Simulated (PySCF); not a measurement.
CH3IMg, singlet, geometry from GFN2-xTB (such geometries of metal compounds can be far from the true shape) (core potentials on I); PBE0/def2-SVP, ddCOSMO(chloroform) (PySCF).

Here is a job for PySCF.
```python
from pyscf import gto, scf, dft, solvent

mol = gto.Mole()
mol.atom = '''
    Mg   -0.49925790   -0.41172287    1.52337533
    I     0.48714102    0.27656192   -0.81304066
    C    -2.09640031   -1.04033073    2.69200132
    H    -2.52998068   -1.92989545    2.23601987
    H    -2.86229842   -0.26608114    2.69949964
    H    -1.85669813   -1.27914655    3.72312378
'''
mol.basis = 'def2-svp'
mol.ecp = {'I': 'def2-svp'}
mol.verbose = 4
mol.build()

mf = dft.RKS(mol)
mf.xc = 'pbe0'
mf = mf.ddCOSMO()
mf.with_solvent.eps = 4.7113
mf.kernel()
```

Question: What does PySCF print? Leave out banner, timings and long lists.

Answer: 
```
PySCF version 2.14.0

[INPUT] verbose = 4
[INPUT] num. atoms = 6
[INPUT] num. electrons = 46
[INPUT] charge = 0
[INPUT] spin (= nelec alpha-beta = 2S) = 0
[INPUT] symmetry False subgroup None
[INPUT] Mole.unit = angstrom
[INPUT] Symbol           X                Y                Z      unit          X                Y                Z       unit  Magmom
[...]
nuclear repulsion = 120.940165123895
number of shells = 33
number of NR pGTOs = 142
number of NR cGTOs = 73
basis = def2-svp
ecp = {'I': 'def2-svp'}

******** <class 'pyscf.solvent._attach_solvent.ddCOSMORKS'> ********
method = ddCOSMORKS
initial guess = minao
damping factor = 0
level_shift factor = 0
DIIS = <class 'pyscf.scf.diis.CDIIS'>
diis_start_cycle = 1
diis_space = 8
diis_damp = 0
SCF conv_tol = 1e-09
SCF conv_tol_grad = None
SCF max_cycles = 50
direct_scf = True
direct_scf_tol = 1e-13
XC library pyscf.dft.libxc version 7.1.2
    S. Lehtola, C. Steigemann, M. J. T. Oliveira, and M. A. L. Marques,  SoftwareX 7, 1–5 (2018)
XC functionals = pbe0
    C. Adamo and V. Barone,  J. Chem. Phys. 110, 6158 (1999)
    M. Ernzerhof and G. E. Scuseria,  J. Chem. Phys. 110, 5029 (1999)
radial grids:
    Treutler-Ahlrichs [JCP 102, 346 (1995); DOI:10.1063/1.469408] (M4) radial grids

becke partition: Becke, JCP 88, 2547 (1988); DOI:10.1063/1.454033
pruning grids: <function nwchem_prune>
grids dens level: 3
symmetrized grids: False
atomic radii adjust function: <function treutler_atomic_radii_adjust>
small_rho_cutoff = 0
******** <class 'pyscf.solvent.ddcosmo.ddCOSMO'> ********
lebedev_order = 17 (110 grids per sphere)
lmax = 6
eta = 0.1
eps = 4.7113
frozen = False
equilibrium_solvation = False
radial grids:
    Treutler-Ahlrichs [JCP 102, 346 (1995); DOI:10.1063/1.469408] (M4) radial grids

becke partition: Becke, JCP 88, 2547 (1988); DOI:10.1063/1.454033
pruning grids: <function nwchem_prune>
grids dens level: 3
symmetrized grids: False
atomic radii adjust function: <function treutler_atomic_radii_adjust>
Set gradient conv threshold to 3.16228e-05
Initial guess from minao.
tot grids = 84080
tot grids = 84080
ddCOSMO E_diel = -0.278476016356204
Solvent Energy = -0.278476016356204
init E= -506.497870716077
[...]
ddCOSMO E_diel = -0.0612863686642786
Solvent Energy = -0.0612863686642786
cycle= 1 E= -536.081746994554  delta_E= -29.6  |g|= 2.87  |ddm|= 8.82
[...]
ddCOSMO E_diel = -0.231995705117356
Solvent Energy = -0.231995705117356
cycle= 2 E= -535.55501576141  delta_E= 0.527  |g|= 2.57  |ddm|= 7.84
[...]
ddCOSMO E_diel = -0.0502876502160581
Solvent Energy = -0.0502876502160581
cycle= 3 E= -537.445785119772  delta_E= -1.89  |g|= 0.479  |ddm|= 4.22
[...]
ddCOSMO E_diel = -0.0344881317590674
Solvent Energy = -0.0344881317590674
cycle= 4 E= -537.519007442077  delta_E= -0.0732  |g|= 0.244  |ddm|= 1.21
[...]
ddCOSMO E_diel = -0.0356311959823696
Solvent Energy = -0.0356311959823696
cycle= 5 E= -537.533469558833  delta_E= -0.0145  |g|= 0.0816  |ddm|= 0.298
[...]
ddCOSMO E_diel = -0.0376870249823788
Solvent Energy = -0.0376870249823788
cycle= 6 E= -537.535394167154  delta_E= -0.00192  |g|= 0.0103  |ddm|= 0.103
[...]
ddCOSMO E_diel = -0.0374970777309092
Solvent Energy = -0.0374970777309092
cycle= 7 E= -537.535429598396  delta_E= -3.54e-05  |g|= 0.00222  |ddm|= 0.0149
[...]
ddCOSMO E_diel = -0.0376911076378748
Solvent Energy = -0.0376911076378748
cycle= 8 E= -537.535431936912  delta_E= -2.34e-06  |g|= 0.000306  |ddm|= 0.00472
[...]
ddCOSMO E_diel = -0.0376911355587367
Solvent Energy = -0.0376911355587367
cycle= 9 E= -537.535431985505  delta_E= -4.86e-08  |g|= 3.65e-05  |ddm|= 0.000827
[...]
ddCOSMO E_diel = -0.0376912721928198
Solvent Energy = -0.0376912721928198
cycle= 10 E= -537.535431986015  delta_E= -5.1e-10  |g|= 9.77e-06  |ddm|= 8.01e-05
[...]
ddCOSMO E_diel = -0.0376918609724973
Solvent Energy = -0.0376918609724973
Extra cycle  E= -537.535431986043  delta_E= -2.76e-11  |g|= 6.56e-06  |ddm|= 2.6e-05
converged SCF energy = -537.535431986043
```
